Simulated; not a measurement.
The cluster VC6⁺. The state is a singlet with charge 1. Geometry PBE-D4/def2-SVP; atoms count from 1.

Cartesian coordinates in Å:
```
V 0.010 -0.002 -0.001
C 0.158 -1.139 3.020
C 0.220 -1.610 4.261
C 0.099 -0.683 1.809
C -0.166 1.140 -3.018
C -0.227 1.611 -4.260
C -0.094 0.682 -1.810
```

The restricted singlet is unstable towards broken spin symmetry at other levels; at PBE0-D4/def2-TZVP this wasn't settled. No other spin state of charge 1 was run. The geometry of the singlet was relaxed on an unsound state (restricted singlet, unstable towards broken spin symmetry at other levels and untested here). Another isomer (singlet) lies 4.53 eV lower at PBE0-D4/def2-TZVP; other spin states weren't run for this one.

(1) Estimate the Mulliken populations from the PBE0/def2-TZVP orbitals of the program.

(2) And the Mayer bond orders between bonded heavy atoms (over 0.3)?

## Answers

(1) 
```tsv
atom	charge (e)	d electrons
V1	0.79	3.50
C2	0.12	–
C3	-0.03	–
C4	0.01	–
C5	0.12	–
C6	-0.03	–
C7	0.01	–
```
Mulliken values and Mayer orders depend strongly on the basis.

(2) V1–C4 1.24 (1.94 Å); V1–C7 1.24 (1.94 Å); C2–C3 1.13 (1.33 Å); C2–C4 2.09 (1.29 Å); C5–C6 1.13 (1.33 Å); C5–C7 2.09 (1.29 Å). Values over 0.3 also appear between atoms too far apart for a bond (C3–C4 0.34 at 2.62 Å; C6–C7 0.34 at 2.62 Å); they arise where an orbital or an unpaired electron spreads over both atoms.
